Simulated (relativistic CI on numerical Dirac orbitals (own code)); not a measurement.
# Level scheme of Db⁸²⁺

Calculated at this level of theory: Dirac-Coulomb-Breit CI, orbitals from a KLI potential per configuration, QED by a radiative potential, unscaled Slater integrals (own radial code, finite nucleus).

Configurations in the expansion (outside the closed core [Ne]): 3s²3p⁶3d⁵, 3s²3p⁵3d⁶, 3s²3p⁴3d⁷, 3s3p⁶3d⁶, 3p⁶3d⁷, 3s3p⁵3d⁷, 3s²3p⁶3d⁴4s, 3s²3p⁶3d⁴4p, 3s²3p⁴3d⁶4s, 3s²3p⁵3d⁵4s, 3s²3p⁶3d⁴4f, 3s²3p⁶3d³4s², 3s²3p⁶3d⁴5s, 3p⁶3d⁶4s, 3p⁶3d⁵4s². Levels of other configurations are missing.

The lowest level is 3s²3p⁶3d⁵ ²D5/2, with 29 % of that term; Hund's rules for 3s²3p⁶3d⁵ give ⁶S with J = 5/2, of which the calculation keeps J, while another term leads.

```
No.  Configuration  Term     J  E (10³ cm⁻¹)    %  Next component (%)  Lifetime (s)
  1      3s²3p⁶3d⁵    ²D   5/2           0.0   29               21 ²F              
  2      3s²3p⁶3d⁵    ⁶S   5/2        2815.4   27               26 ⁴P      1.65e-09
  3      3s²3p⁶3d⁵    ²H  11/2        2934.1   48               26 ⁴G              
  4      3s²3p⁶3d⁵    ⁴G   7/2        2941.0   29               28 ²F      4.07e-09
  5      3s²3p⁶3d⁵    ⁴D   3/2        2982.6   36               25 ⁴P      1.95e-09
  6      3s²3p⁶3d⁵    ²G   9/2        3028.3   39               23 ⁴F      5.77e-06
  7      3s²3p⁶3d⁵    ²D   5/2        3092.1   44               22 ²F      2.75e-07
  8      3s²3p⁶3d⁵    ²F   7/2        3141.8   38               38 ²G      6.00e-08
  9      3s²3p⁶3d⁵    ²S   1/2        3179.8   38               29 ⁴P      1.51e-06
 10      3s²3p⁶3d⁵    ²D   3/2        3412.9   69               14 ⁴F      4.88e-08
 11      3s²3p⁶3d⁵    ⁶S   5/2        5746.7   41               26 ⁴G      9.39e-10
 12      3s²3p⁶3d⁵    ⁴G  11/2        5836.2   52               48 ²I      2.38e-09
 13      3s²3p⁶3d⁵    ⁴D   7/2        5855.5   52               43 ⁴G      1.60e-09
 14      3s²3p⁶3d⁵    ⁴G   9/2        5870.2   66               33 ²G      2.38e-09
 15      3s²3p⁶3d⁵    ²I  13/2        5879.9  100                          1.28e-08
 16      3s²3p⁶3d⁵    ⁴D   1/2        5969.9   80               20 ²S      1.26e-09
 17      3s²3p⁶3d⁵    ⁴P   3/2        5976.8   54               36 ⁴F      1.06e-09
 18      3s²3p⁶3d⁵    ²F   5/2        5978.5   43               34 ⁴D      1.80e-09
 19      3s²3p⁶3d⁵    ²H   9/2        6033.8   54               46 ⁴F      1.76e-09
 20      3s²3p⁶3d⁵    ²G   7/2        6063.0   61               35 ²F      5.07e-09
 21      3s²3p⁶3d⁵    ²D   3/2        6097.8   80               19 ⁴D      4.04e-09
 22      3s²3p⁶3d⁵    ⁴F   5/2        6114.2   66               27 ²D      1.51e-09
 23      3s²3p⁶3d⁵    ²G   7/2        6182.7   50               30 ²F      3.38e-09
 24      3s²3p⁶3d⁵    ⁴P   1/2        6197.1   52               46 ²P      2.31e-09
 25      3s²3p⁶3d⁵    ²G   9/2        6298.8   82               10 ⁴F      6.11e-09
 26      3s²3p⁶3d⁵    ²P   3/2        6512.3   74               23 ²D      6.09e-09
 27      3s²3p⁶3d⁵    ²D   5/2        6574.8   83                9 ²F      4.37e-09
 28     3p⁵3d⁶(3F)   ⁴G°  11/2        6916.3   44              24 ⁶F°      1.63e-11
 29     3p⁵3d⁶(1D)   ²D°   5/2        7031.4   32              22 ⁴P°      1.33e-11
 30     3p⁵3d⁶(3F)   ⁴F°   9/2        7048.4   39              26 ²G°      1.52e-11
 31     3p⁵3d⁶(3P)   ⁴D°   7/2        7103.6   37              26 ²F°      1.16e-12
 32     3p⁵3d⁶(1D)   ²P°   1/2        7192.3   43              21 ⁴D°      1.51e-11
 33     3p⁵3d⁶(3F)   ⁴D°   7/2        7367.0   30              30 ²F°      3.67e-13
 34     3p⁵3d⁶(1S)   ²P°   3/2        7476.1   37              18 ⁴D°      4.83e-12
 35     3p⁵3d⁶(3F)   ²D°   5/2        7628.5   29              22 ²F°      1.08e-13
 36     3p⁵3d⁶(1S)   ²P°   3/2        7641.7   28              24 ²D°      1.27e-13
 37      3s²3p⁶3d⁵    ⁴P   5/2        8819.8   31               24 ²F      7.09e-10
 38      3s²3p⁶3d⁵    ²H  11/2        8929.0   51               27 ²I      1.37e-09
 39      3s²3p⁶3d⁵    ²F   7/2        8934.9   28               25 ⁴G      1.01e-09
 40      3s²3p⁶3d⁵    ⁴D   3/2        8982.0   34               25 ²D      8.12e-10
 41      3s²3p⁶3d⁵    ²G   9/2        9029.6   45               21 ⁴F      1.41e-09
 42      3s²3p⁶3d⁵    ²D   5/2        9096.3   52               23 ²F      1.36e-09
 43      3s²3p⁶3d⁵    ²G   7/2        9143.3   44               37 ²F      1.39e-09
 44      3s²3p⁶3d⁵    ²S   1/2        9216.3   40               33 ²P      1.40e-09
 45      3s²3p⁶3d⁵    ²D   3/2        9439.7   72               14 ²P      1.26e-09
 46     3p⁵3d⁶(5D)   ⁶F°  11/2        9801.5   46              20 ²H°      1.14e-11
 47     3p⁵3d⁶(5D)   ⁶F°   9/2        9831.8   36              19 ⁴F°      5.95e-12
 48     3p⁵3d⁶(3G)   ⁴H°  13/2        9843.7   67              23 ⁴I°      5.45e-12
 49     3p⁵3d⁶(3H)   ⁴I°  15/2        9928.1   64              36 ²K°      3.28e-11
 50     3p⁵3d⁶(3P)   ⁴P°   5/2        9936.1   24              18 ²F°      2.67e-12
 51     3p⁵3d⁶(3F)   ²D°   3/2        9939.2   31              26 ⁴F°      3.11e-12
 52     3p⁵3d⁶(3F)   ⁴F°   7/2        9942.2   32              19 ⁶D°      8.77e-13
 53     3p⁵3d⁶(5D)   ⁶D°   9/2        9959.2   23              21 ⁴F°      8.20e-13
 54     3p⁵3d⁶(3G)   ²F°   7/2        9985.6   35              18 ⁴D°      1.85e-12
 55     3p⁵3d⁶(3H)   ²I°  13/2       10035.0   46              43 ⁴H°      8.92e-13
 56     3p⁵3d⁶(3G)   ⁴G°  11/2       10059.0   41              26 ⁴H°      7.65e-13
 57     3p⁵3d⁶(3D)   ⁴P°   1/2       10059.8   35              25 ⁴D°      4.86e-12
 58     3p⁵3d⁶(1F)   ²G°   9/2       10072.5   33              28 ⁴F°      2.05e-12
 59     3p⁵3d⁶(3D)   ²P°   3/2       10097.4   25              25 ⁴D°      1.07e-12
 60     3p⁵3d⁶(3P)   ⁴D°   7/2       10128.5   30              17 ²F°      5.00e-12
 61     3p⁵3d⁶(3P)   ⁴D°   5/2       10198.1   20              17 ²F°      3.02e-13
 62     3p⁵3d⁶(3F)   ⁴G°   9/2       10242.2   36              33 ²G°      1.76e-12
 63     3p⁵3d⁶(1S)   ²P°   3/2       10262.4   34              26 ⁴D°      6.62e-13
 64     3p⁵3d⁶(5D)   ⁴D°   5/2       10263.0   42              14 ⁴P°      4.57e-13
 65     3p⁵3d⁶(1G)   ²H°  11/2       10326.9   59              25 ⁴G°      1.36e-11
 66     3p⁵3d⁶(1F)   ²F°   7/2       10339.8   41              23 ²G°      3.71e-13
 67     3p⁵3d⁶(1F)   ²F°   5/2       10366.0   26              21 ²D°      2.77e-13
 68     3p⁵3d⁶(1D)   ²F°   7/2       10373.0   25              24 ⁴D°      3.42e-13
 69     3p⁵3d⁶(3P)   ²D°   3/2       10396.3   41              15 ⁴P°      4.33e-13
 70     3p⁵3d⁶(3D)   ⁴P°   1/2       10422.4   33              27 ⁴D°      2.36e-13
```

Energies count from the lowest computed level; ° marks odd parity; lifetimes are radiative, by E1, M1, E2, M2 decay to levels of this space only; some are left blank where a channel outside the calculation adds to the decay or the decay crosses a small, uncertain gap. Percentages are summed over parent terms; the parents shown are those of the largest component, closed shells are left out there.

The mean weight of the leading LS term, summed over parents, in these 70 levels is 45 %, and that of the leading jj configuration (from the same eigenvectors) 100 %, so jj coupling describes them better and the LS labels are nominal.

At this charge energies of transitions that change n are usually good to better than 1 %, and those within a shell (Δn = 0) to a few per cent.

LS names give the leading component of a level, which can be under half, so a name can repeat, a term be missing and a line seem to break the LS rules.

Time and hardware: the run behind this needed 1.3 s on one thread (processor not recorded).
